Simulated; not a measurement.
Consider the formal exchange of groups at the Si–N bond: `N[SiH2]N` + `C[SiH](N)S` → `C[SiH](N)[SiH2]N` + `NS`.

Calculated with an electronic-structure code (gas phase, PBE0-D4/def2-TZVP geometries, no zero-point term in ΔE). CCSD(T)/CBS adds triple-zeta CCSD(T) − MP2 to the extrapolated MP2 energy (def2 sets, frozen cores). This one scheme is used for every species. Functionals use def2-TZVPP. B3LYP here is the variant with VWN-RPA as its local correlation; programs differ in this. Each species was taken in one conformer, which may not be the lowest.

```csv
level,ΔE (kJ/mol)
r2SCAN-D4,247.1
B3LYP-D4,239.4
PBE,224.6
HF/def2-QZVPP,264.4
```

Q: What does CCSD(T)/CBS give? (Best estimate.)

A: The calculation gave: +251.2 kJ/mol. The listed levels differ from it by -4.1, -11.8, -26.6, 13.2 kJ/mol.

Largest T1 diagnostic among the species: 0.011.

From PBE to PBE0 (25 % exact exchange), in def2-TZVPP and without D4, ΔE moves by +11.2 kJ/mol.

CCSD(T)/CBS has its own doubt, a few kJ/mol and more with outer-core shells, so smaller differences from it don't rank the levels.

Wall times of runs on species here: PBE0-D4/def2-TZVP vibrational analysis (2 runs), 9 to 53 s each. They ran on 2 threads of AMD EPYC 7R13. Shared hosts; development build.
